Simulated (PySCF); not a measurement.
From one molecule to another.

First species: C₃H₉NO₃Si₂.
SMILES with atom numbers: `[CH3:1]/[C:2]([CH:3]=[O:4])=[N:5]/[Si@H:6]([OH:7])[O:8][SiH3:9]` (hydrogens: H10, H11, H12 on C1; H13 on C3; H14 on Si6; H15 on O7; H16, H17, H18 on Si9)

Cartesian coordinates in Å at the GFN2-xTB level; atoms count from 1:
```
atom  x, y, z in Å
C1    -2.7183   -1.1852   -0.1464
C2    -1.6874   -0.1186   -0.3276
C3    -2.1738    1.1879   -0.8808
O4    -1.4223    2.0672   -1.2111
N5    -0.4785   -0.3003   -0.0510
Si6    0.8670    0.7940   -0.1783
O7     1.3175    1.0276   -1.7220
O8     2.0616   -0.0270    0.5274
Si9    3.4562   -0.8359    0.4226
H10   -3.1916   -1.4118   -1.1012
H11   -2.2550   -2.0826    0.2516
H12   -3.4916   -0.8391    0.5385
H13   -3.2691    1.2945   -0.9832
H14    0.7289    2.0182    0.5928
H15    0.7565    1.5715   -2.2695
H16    3.6351   -1.3515    1.7789
H17    3.3469   -1.9105   -0.5632
H18    4.5091    0.1081    0.0461
```

Second species: C4H12OSSi2.
Atom-mapped SMILES: `[CH2:1]=[CH:2][Si@@H:3]([OH:4])[S:5][CH2:6][SiH2:7][CH3:8]` (hydrogens: H9, H10 on C1; H11 on C2; H12 on Si3; H13 on O4; H14, H15 on C6; H16, H17 on Si7; H18, H19, H20 on C8)

Levels: PBE0/pcSseg-1 for HOMO energy, LUMO energy and HOMO–LUMO gap. Geometries: GFN2-xTB. All species are isolated and taken at one optimised geometry, non-relativistic unless stated; the electronic structure was computed with PySCF and density fitting.

Dipoles, sizes and rotational constants follow the conformer. The torsions of the flexible species, by atom-mapped SMILES:
- `[CH3:1]/[C:2]([CH:3]=[O:4])=[N:5]/[Si@H:6]([OH:7])[O:8][SiH3:9]`: C1–C2–C3–O4 -171°, C2–N5–Si6–O7 -74°, N5–Si6–O8–Si9 110°, H–O7–Si6–N5 74°

The conformers of `C=C[Si@@H](O)SC[SiH2]C` aren't listed.

Values for the first species:

* HOMO energy: -7.21 eV
* LUMO energy: -2.86 eV
* HOMO–LUMO gap: 4.35 eV

(1) Estimate the same properties for the second species, and the change in each.

Results:

(1) 
| property | first | second | second less first |
| --- | --- | --- | --- |
| HOMO energy | -7.21 eV | -6.78 eV | +0.43 eV |
| LUMO energy | -2.86 eV | -0.66 eV | +2.20 eV |
| HOMO–LUMO gap | 4.35 eV | 6.12 eV | +1.77 eV |

Timing: of two timed runs behind this (PBE0/pcSseg-1 NMR shielding; inputs of 18 to 20 atoms), the shorter took 51 s of wall time and the longer 84 s, on one thread of Arm Neoverse N1 or Arm Neoverse V1. The hosts were shared with other jobs, which can slow a run.
